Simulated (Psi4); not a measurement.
Someone meant to run Psi4 with MP2/3-21G on C3H7O (SMILES C[CH-]OC), charge -1, singlet, geometry from GFN2-xTB (a gas-phase anion, which may not be bound at this level).

The Psi4 input:
```
memory 2 GB

molecule {
1 -1
  O     0.27524919   -0.58420743   -0.62303532
  C     0.09401883    0.90333784   -0.29403238
  C     1.02460482   -1.20359562    0.34229042
  C    -1.27934567    1.02284955    0.39588235
  H    -0.06509560    1.31189351   -1.33559503
  H     1.24877528   -2.23160334    0.01033964
  H     1.98223373   -0.68204747    0.53292018
  H     0.50182452   -1.27623020    1.31766778
  H    -2.14125770    0.55895431   -0.13156786
  H    -1.24810032    0.57100939    1.39663175
  H    -1.51604143    2.08613261    0.52904382
}

set basis 3-21g

energy('mp2')
print_variables()
```

What the program printed (banner, timings and long lists left out):

```
Traceback (most recent call last):
  File "psi4", line 375, in <module>
  File "<string>", line 15, in <module>
  File "site-packages/psi4/driver/molutil.py", line 285, in geometry
  File "site-packages/qcelemental/molparse/from_string.py", line 263, in from_string
  File "site-packages/qcelemental/molparse/from_string.py", line 237, in from_string
  File "site-packages/qcelemental/molparse/from_string.py", line 218, in parse_as_psi4_ish

qcelemental.exceptions.MoleculeFormatError: Unprocessable Molecule remnants under [psi4, xyz, xyz+, psi4+]:
1 -1

Printing out the relevant lines from the Psithon --> Python processed input file:
    from psi4.driver.wrapper_database import database, db, DB_RGT, DB_RXN
    from psi4.driver.wrapper_autofrag import auto_fragments
    psi4_io = core.IOManager.shared_object()
    core.set_memory_bytes(2000000000)

--> geometry("""
    1 -1
      O     0.27524919   -0.58420743   -0.62303532
      C     0.09401883    0.90333784   -0.29403238
      C     1.02460482   -1.20359562    0.34229042
      C    -1.27934567    1.02284955    0.39588235

!------------------------------------------------------------------!
!                                                                  !
!  Unprocessable Molecule remnants under [psi4, xyz, xyz+, psi4+]: !
! 1 -1                                                             !
!                                                                  !
!------------------------------------------------------------------!
```

Q: Find the mistake and give the fix.

A: Charge and multiplicity are swapped. The program stops before any SCF cycle: `qcelemental.exceptions.MoleculeFormatError: Unprocessable Molecule remnants under [psi4, xyz, xyz+, psi4+]:`. Mend: -1 1.
```diff
 molecule {
-1 -1
+-1 1
```
The mended run converges to -191.72021 Eh.
